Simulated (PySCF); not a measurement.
# Vertical excitation energies

C₂H₁₁OPSi₂.
SMILES: `COC[Si@@H]([SiH3])P`

Theory: PySCF, TDDFT CAM-B3LYP/def2-SVPD, vertical, gas phase, core orbitals frozen in the response. The structure is a single PBE0-D3(BJ)/def2-SVP conformer in the gas phase; no vibrational or solvent corrections. Torsions of this conformer, `[CH3:1][O:2][CH2:3][Si@@H:4]([SiH3:5])[PH2:6]`: C1–O2–C3–Si4 180°, O2–C3–Si4–Si5 46°, H–P6–Si4–C3 80°, H–P6–Si4–C3 174°.

| state | λ (nm) | E (eV) | f | main configurations (H = HOMO, L = LUMO) |
| --- | --- | --- | --- | --- |
| S1 | 197.5 | 6.28 | 0.017 | H→L+1 (43%), H→L (28%), H→L+2 (13%) |
| S2 | 188.9 | 6.56 | 0.017 | H→L (55%), H→L+2 (31%) |
| S3 | 180.2 | 6.88 | 0.094 | H→L+1 (30%), H→L+2 (11%), H-2→L (11%) |
| S4 | 175.5 | 7.06 | 0.031 | H-1→L+1 (40%), H-1→L+2 (20%), H-2→L+1 (9%) |
| S5 | 175.0 | 7.08 | 0.047 | H-2→L+1 (40%), H-2→L+2 (15%), H→L+3 (9%) |
| S6 | 173.9 | 7.13 | 0.123 | H-2→L (39%), H-1→L (19%), H→L+1 (8%) |
| S7 | 170.2 | 7.29 | 0.112 | H→L+3 (33%), H→L+4 (25%), H-2→L+1 (11%) |
| S8 | 166.4 | 7.45 | 0.032 | H-2→L+3 (24%), H-2→L+2 (20%), H-2→L (11%) |
| S9 | 163.0 | 7.61 | 0.051 | H-1→L+2 (27%), H-1→L (24%), H-1→L+4 (13%) |
| S10 | 162.2 | 7.64 | 0.101 | H-2→L+2 (30%), H-1→L (16%), H-2→L+4 (13%) |

Triplets (Tamm–Dancoff): T1 5.56 eV, H→L+1 (40%), H→L+2 (19%), H→L (10%); T2 5.64 eV, H→L (34%), H→L+4 (23%), H→L+1 (19%); T3 6.16 eV, H-2→L+1 (26%), H→L (19%), H→L+2 (11%); T4 6.31 eV, H→L+2 (22%), H-2→L (14%), H→L (14%).

The lowest singlet comes at 197 nm (606 kJ/mol) in the vacuum ultraviolet; it is weak; its leading configuration is HOMO→LUMO+1 (43%). The most intense listed level is S6 at 7.13 eV (174 nm, f = 0.123), 0.85 eV above S1. Löwdin shares by element: HOMO phosphorus 64%, silicon 16% or more, hydrogen 12% or more; LUMO silicon 35%, phosphorus 19%, hydrogen 13% or more (atoms not listed hold the other 33%). Weighted by f, the mean energy of these states is 7.21 eV. Of the 10 states listed, 10 reach f = 0.01 and none stays under 0.0005. The listed states span 1.37 eV, and the widest gap between neighbours is 0.32 eV (S2 to S3). All these states lie below the vertical ionisation energy of 9.49 eV (ΔSCF). Singlets were solved by full linear response, triplets in the Tamm–Dancoff approximation.

Run time: the TDDFT CAM-B3LYP/def2-SVPD run behind this (17 atoms in its input) needed 4.2 min on one thread (processor not recorded).
